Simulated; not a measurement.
All-electron atom: the einsteinium ion Es2+ in [Xe] 4f14 5d10 5f11 6s(up 1, down 0) 6p6 7s1 (not the ground configuration).

Calculated with a radial shooting solver on a logarithmic mesh with Libxc functionals: scalar-relativistic Kohn-Sham, LDA (Slater exchange, Perdew-Wang correlation), spin-polarised, spherical densities, finite nucleus; open shells are filled with parallel spins first (spin-orbit coupling, left out, can overturn this in heavy ions); Fermi nuclear charge, rms radius 5.85 fm (estimated from 0.836 A^(1/3) + 0.57 fm).

Energy parts (hartree):
part                       energy
total                 -33775.5045
kinetic                41027.8915
electron-nucleus      -86657.8619
Hartree                12377.8546
exchange-correlation    -523.3887

Orbitals (lengths in bohr, moments of r in powers of bohr; r(max) is where P^2 peaks):
orbital  occ.  eigenvalue (hartree)      <r^2>       <r^4>    r(max)
1s up       1             -5104.784  0.0002116   1.315e-07  0.007072
1s down     1             -5104.779  0.0002116   1.315e-07  0.007072
2s up       1             -983.0655   0.003129  0.00001732   0.04300
2s down     1             -983.0622   0.003129  0.00001732   0.04300
2p up       3             -794.4879   0.002918  0.00001708   0.03757
2p down     3             -794.4847   0.002918  0.00001708   0.03757
3s up       1             -254.4484    0.02008   0.0006091    0.1224
3s down     1             -254.4314    0.02007   0.0006091    0.1224
3p up       3             -202.9730    0.02220   0.0007711    0.1270
3p down     3             -202.9553    0.02220   0.0007711    0.1270
3d up       5             -163.1437    0.01861   0.0006018    0.1041
3d down     5             -163.1288    0.01861   0.0006017    0.1041
4s up       1             -68.00498    0.09121     0.01187    0.2714
4s down     1             -67.99084    0.09120     0.01186    0.2714
4p up       3             -51.23612     0.1087     0.01715    0.2937
4p down     3             -51.22241     0.1087     0.01714    0.2937
4d up       5             -36.07994     0.1176     0.02109    0.2962
4d down     5             -36.06492     0.1176     0.02107    0.2962
4f up       7             -20.64203     0.1118     0.02167    0.2533
4f down     7             -20.62280     0.1117     0.02163    0.2534
5s up       1             -16.15704     0.3733      0.1946    0.5529
5s down     1             -16.10462     0.3726      0.1938    0.5526
5p up       3             -10.78215     0.4819      0.3303    0.6188
5p down     3             -10.71767     0.4805      0.3285    0.6183
5d up       5              -5.62121     0.6529      0.6406    0.6912
5d down     5              -5.54488     0.6507      0.6370    0.6901
5f up       7              -0.94634      1.484       4.568    0.8470
5f down     4              -0.86405      1.518       4.891    0.8446
6s up       1              -2.91195      1.783       4.560     1.158
6s down     0              -2.82793      1.799       4.654     1.160
6p up       3              -1.64115      2.812       11.81     1.401
6p down     3              -1.57444      2.857       12.21     1.409
7s up       1              -0.66761      10.65       161.5     2.801
7s down     0              -0.62721      10.97       173.4     2.816

The highest occupied level is 7s up at -18.167 eV. The configuration is held as typed, so some empty levels lie below it. The electron density at the nucleus is 1.25e+07 e/bohr^3 (large components only).

The calculation behind this needed 0.36 s (wall time) on one thread (processor not recorded).
